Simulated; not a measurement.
Series: M6O4(OH)4(formate)12 clusters. Isolated molecules, 0 K electronic values unless said otherwise. Each species was relaxed from one start; no search for lower structures was made at this level. Multiplicities of some members were assumed. In the def2 sets, heavy atoms carry core potentials. All members: neutral, multiplicity 1. Level: B3LYP-D3(BJ)/def2-SVP // PBE-D3(BJ)/def2-SVP, beside PBE-D3(BJ)/def2-SVP at the same geometries. B3LYP has the VWN-RPA correlation part, as in Gaussian.  Orbital energies are measured against the vacuum level.

| species | LUMO, PBE (eV) | LUMO, B3LYP-D3(BJ) (eV) |
|---|---|---|
| Zr5TiO4(OH)4(HCO2)12 | -3.46 | -2.89 |
| Zr6O4(OH)4(HCO2)12 | -2.60 | -1.81 |
| Zr4Hf2O4(OH)4(HCO2)12, Hf opposite | -2.55 | -1.75 |
| Zr3Hf3O4(OH)4(HCO2)12, Hf on one face | -2.53 | withheld |
| Hf6O4(OH)4(HCO2)12 | -2.46 | -1.63 |

### Question
Fit y = a + b·x, y being the LUMO at the first level, to the 4 complete rows by least squares, with x = the PBE value in eV. Give a, b and the rms residual, and predict the withheld value.

### Answer
Means of the 4 rows: x̄ = -2.7675, ȳ = -2.02 eV. Σ(x − x̄)² = 0.64948 and Σ(x − x̄)(y − ȳ) = 0.8163, so b = 1.257 and a = ȳ − b·x̄ = 1.459 eV. The rms residual is 0.002 eV. At x = -2.53 the line gives -1.72 eV. The run for Zr3Hf3O4(OH)4(HCO2)12, Hf on one face gave -1.72 eV, so the line is off by 0.00 eV, within twice the rms residual.

Codes: unnamed code.
